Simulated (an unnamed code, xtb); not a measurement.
Final energies of CH4Cl2Si, multiplicity 1 in kcal/mol relative to the start "C[SiH](Cl)Cl", each level at its own relaxed geometry (xtb for GFN2-xTB, else the unnamed code in def2-TZVP; correlated levels with the program's default frozen cores; the unnamed code runs restricted). An optimiser finds the nearest stationary point, so a lower structure may exist.

Each isomer stands in the conformation that its start led to.

MP2 started from a stationary point reached with PBE0/def2-TZVP, and so inherits that basin.

The structure taken as zero, at frozen-core MP2/def2-TZVP:

```xyz
8

C     -1.0302    -0.0298    -0.0117
Cl     1.6223    -1.1760    -1.3603
Cl     1.5187     1.8858    -0.0497
Si     0.8122    -0.0285     0.1309
H     -1.4697     0.5833     0.7776
H     -1.4146    -1.0477     0.0795
H     -1.3382     0.3732    -0.9775
H      1.2995    -0.5601     1.4111
```
Charge 0, spin multiplicity 1.

| start | ends at MP2 as | GFN2-xTB | PBE | PBE0 | MP2 |
|---|---|---|---|---|---|
| [SiH3]C(Cl)Cl | same bonds (Cs) | 60.1 | 81.5 | 84.6 | [?] |
| ClC[SiH2]Cl | same bonds (C1) | 30.4 | 43.2 | 44.3 | [?] |
| C[SiH](Cl)Cl | same bonds (Cs) | 0.0 | 0.0 | 0.0 | 0.0 |

Problem. Estimate the withheld MP2 energies.

Solution. 
- [SiH3]C(Cl)Cl, MP2: 86.5
- ClC[SiH2]Cl, MP2: 45.8
